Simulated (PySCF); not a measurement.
Molecule: SMILES Cc1sncc1CN, C5H8N2S.

Bonds (- single, = double, # triple, : aromatic): C1-C2, C2:S3, S3:N4, N4:C5, C5:C6, C6-C7, C7-N8, C6:C2. C1 carries H9, H10, H11; C5 carries H12; C7 carries H13, H14; N8 carries H15, H16.

Frames of a GFN2-xTB Langevin trajectory at 400 K; GIAO PBE0/pcSseg-1 shieldings in PySCF 2.14, gas phase, non-relativistic; equivalent atoms averaged within each frame.

References, each an isolated molecule treated in the same way: $^{13}$C (σ = 186.93 ppm), $^{1}$H (σ = 31.72 ppm) against TMS; $^{33}$S (σ = 503.73 ppm) against CS2; NH3 for $^{15}$N (σ = 267.73 ppm). The references are static minima.

How do the shifts (ppm) fluctuate along the trajectory?

Answers


```tsv
time (fs)	C2	C5	C6	C7	C1	S3	N4	N8	H12	H13/H14
250	186.6	163.4	142.8	40.5	20.3	468	366.6	53.0	8.01	4.30
425	160.3	168.7	150.6	39.3	10.7	429	359.9	81.0	8.83	3.03
625	152.8	168.9	149.9	42.3	10.7	386	341.5	57.9	9.06	4.22
800	158.5	168.3	153.3	43.5	16.9	338	333.2	70.1	9.11	4.82
1000	156.3	162.8	155.5	44.8	14.4	348	347.4	65.4	8.38	4.70
mean of frames	162.9	166.4	150.4	42.1	14.6	394	349.7	65.5	8.68	4.21
standard deviation	13.5	3.1	4.8	2.2	4.1	55	13.5	10.9	0.47	0.71
```

5 frames give an uncertainty of the mean of about the standard deviation over 2.2 at best, since frames this close in time may not be independent; classical motion lacks zero-point vibration, and the reference would need the same averaging.

Cost: 5 timed runs behind this (PBE0/pcSseg-1 NMR shielding; inputs of 16 atoms) needed 19 to 21 s of wall time each (median 20 s), on one thread of AMD EPYC 7B13. The hosts were shared with other jobs.
